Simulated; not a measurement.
`C=C(C)[SiH2][SiH3]` + `C=[N][AlH][SiH3]` → `C=[N][Al]([SiH3])[SiH3]` + `C=C(C)[SiH3]` at 600 K and 1 bar (formal exchange of groups at the Si–Si bond).

Gas-phase electronic energies from the program, PBE0-D4/def2-TZVP geometries. CCSD(T)/CBS adds triple-zeta CCSD(T) − MP2 to the extrapolated MP2 energy (def2 sets, frozen cores). Each species was taken in one conformer, which may not be the lowest.

```csv
species,CCSD(T)/CBS energy (Eh),H − E (kJ/mol),S (J/(mol·K))
`C=C(C)[SiH2][SiH3]`,-698.30589,374.3,505.8
`C=[N][AlH][SiH3]`,-627.43666,223.9,450.4
`C=[N][Al]([SiH3])[SiH3]`,-917.72125,292.4,552.4
`C=C(C)[SiH3]`,-408.02495,308.4,409.6
```

H − E and S are ideal-gas, rigid-rotor, harmonic terms from PBE0-D4/def2-TZVP, for one conformer and one mirror image of each species. 1 Eh = 2625.50 kJ/mol, R = 8.31446 J/(mol·K).

Task: By hand: ΔE, ΔH, ΔS and ΔG.

Result: ΔE = (-917.72125) + (-408.02495) − (-698.30589) − (-627.43666) = -0.00365 Eh = -9.6 kJ/mol. Δ(H − E) = 292.4 + 308.4 − 374.3 − 223.9 = 2.6, so ΔH = -7.0 kJ/mol. ΔS = 552.4 + 409.6 − 505.8 − 450.4 = 5.8 J/(mol·K). ΔG = -7.0 − 600 × (5.8)/1000 = -10.5 kJ/mol.

Task: By hand: the equilibrium constant, and the temperature at which ΔG would vanish if ΔH and ΔS stayed fixed.

Result: log₁₀ K = −ΔG/(RT ln 10) = 0.9. ΔH and −TΔS have one sign here, so there is no such temperature. One of them is within its doubt of zero, so this could turn.

TΔS isn't small against ΔH here. A doubt of 5 kJ/mol in ΔE shifts log₁₀ K by 0.4 here. Other conformers and mirror images would add mixing entropy, several J/(mol·K) or more a flexible species. Modes under 60 cm⁻¹, often nearly free rotors, make the harmonic entropy too high. These are equilibria of isolated gas molecules and say nothing of rates. Largest T1 diagnostic: 0.016 (customary marks: 0.02 for closed shells, 0.045 for open ones).

Wall times of runs on species here (10 to 15 atoms): PBE0-D4/def2-TZVP relaxation (4 runs), 30 s to 7.6 min each; PBE0-D4/def2-TZVP vibrational analysis (4 runs), 2.1 to 4.9 min each. They ran on 2 to 4 threads of various Arm Neoverse and Intel Xeon processors (where recorded). Some hosts were shared with other jobs. The program was a development build.
